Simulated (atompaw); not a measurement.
## Pb: PAW (atompaw) pseudisation with PBE, scalar-relativistic reference atom.

The input file (atompaw 4.2.0.5):

```
Pb 82
GGA-PBE scalarrelativistic loggrid 2001 logderivrange -12 5 426
6 6 5 4 0 0
6 1 2
0 0 0
c
c
c
c
c
v
c
c
c
c
v
c
c
v
v
3
3.00 2.25 2.80 2.65
y
3.8
n
y
3.2
n
y
0.35
n
y
-8.6
n
custom rrkj gramschmidtortho besselshape
4 -0.5 troulliermartins
3.00
3.00
3.00
3.00
1.80
1.80
0.70
0.70
PWSCFOUT
UPFDX 0.0125d0 UPFXMIN -7.d0 UPFZMESH 82.d0
END
```

Command:

```bash
atompaw < Pb.input > Pb.log
```

Output (summary file):

```
Completed calculations for Pb (AE)

 Exchange-correlation type: GGA, Perdew-Burke-Ernzerhof

 Radial integration grid is logarithmic
 r0 =   8.3947254E-05 h =   6.8836748E-03   n =      2001 rmax =   8.0000000E+01

 Scalar relativistic calculation

 AEatom converged in  42 iterations
   nz     =  82.00
   delta  =       3.765476266965E-15

 All Electron Orbital energies:
  n  l      occupancy      energy
  1  0      2.0000000E+00 -6.4780693E+03
  2  0      2.0000000E+00 -1.1586574E+03
  3  0      2.0000000E+00 -2.7813853E+02
  4  0      2.0000000E+00 -6.2973124E+01
  5  0      2.0000000E+00 -1.0595698E+01
  6  0      2.0000000E+00 -8.8494198E-01
  2  1      6.0000000E+00 -9.9364490E+02
  3  1      6.0000000E+00 -2.3083575E+02
  4  1      6.0000000E+00 -4.7475174E+01
  5  1      6.0000000E+00 -6.3087663E+00
  6  1      2.0000000E+00 -2.5707858E-01
  3  2      1.0000000E+01 -1.8264935E+02
  4  2      1.0000000E+01 -2.9553247E+01
  5  2      1.0000000E+01 -1.5564972E+00
  4  3      1.4000000E+01 -9.7673575E+00

 Total energy
   Total                    :   -41763.81682697260112

 ---
 Completed calculations for Pb (SC)

 Exchange-correlation type: GGA, Perdew-Burke-Ernzerhof

 Radial integration grid is logarithmic
 r0 =   8.3947254E-05 h =   6.8836748E-03   n =      2001 rmax =   8.0000000E+01

 Scalar relativistic calculation

 SCatom converged in   5 iterations
   nz     =  82.00
   delta  =       7.777780465513E-15

 Valence Electron Orbital energies:
  n  l      occupancy      energy
   6  0      2.0000000E+00 -8.8494198E-01
   6  1      2.0000000E+00 -2.5707858E-01
   5  2      1.0000000E+01 -1.5564972E+00
   4  3      1.4000000E+01 -9.7673575E+00

 Total energy
   Total                    :   -41763.81682699529483
   Valence                  :    -1604.15649647937835

 PAW parameters:
       lmax =            3
         rc =    3.0203438775753910
        irc =         1525
   rc_shape =    2.2619946957977461
    rc_vloc =    2.8000802645732090
    rc_core =    2.6500459701802619
   Vloc: Norm-conserving Troullier-Martins with l= 4;e=  -5.0000E-01
   Projector type: RRKJ pseudization + Gram-Schmidt ortho.
   Bessel compensation charge shape zeroed at   2.2620E+00

 Number of basis functions     8
 No.   n  nodes  l      Energy         Cp coeff         Occ
  1    6    5    0   -0.8849420E+00  0.1000000E+01  0.2000000E+01
  2  999    6    0    0.3800000E+01  0.1047217E+00  0.0000000E+00
  3    6    4    1   -0.2570786E+00  0.1000000E+01  0.2000000E+01
  4  999    5    1    0.3200000E+01  0.2312818E+00  0.0000000E+00
  5    5    2    2   -0.1556497E+01  0.1000000E+01  0.1000000E+02
  6  999    3    2    0.3500000E+00  0.1704119E+00  0.0000000E+00
  7    4    0    3   -0.9767358E+01  0.1000000E+01  0.1400000E+02
  8  999    1    3   -0.8600000E+01  0.2492855E+00  0.0000000E+00

 Eigenvalues of overlap operator (in the basis of projectors):
    1        9.96399830E-03
    2        1.99205102E-01
    3        2.38276284E-01
    4        1.20533322E+00
    5        2.89843619E+00
    6        3.54043292E+00
    7        7.98600399E+00
    8        3.27046886E+03

 Orbital leakage outside PAW augmentation regions
   orb  is_core?  %out_of_sphere
   1 0    T           0.00
   2 0    T           0.00
   3 0    T           0.00
   4 0    T           0.00
   5 0    T           0.00
   6 0    F          17.67
   2 1    T          -0.00
   3 1    T           0.00
   4 1    T           0.00
   5 1    T           0.01
   6 1    F          53.97
   3 2    T           0.00
   4 2    T           0.00
   5 2    F           0.81
   4 3    F           0.00

 Summary of PAW energies
   Total valence energy     :  -1604.15650172554433
   Smooth energy            :    448.37179665328904
   One center               :  -2052.52829837883337
   Smooth kinetic           :    476.63495354518943
   Vloc energy              :     -5.61314715940763
   Smooth exch-corr         :    -32.71072345767780
   One-center xc            :   -740.05947036338546
```

The run took about 12 s on one core of a shared server CPU.
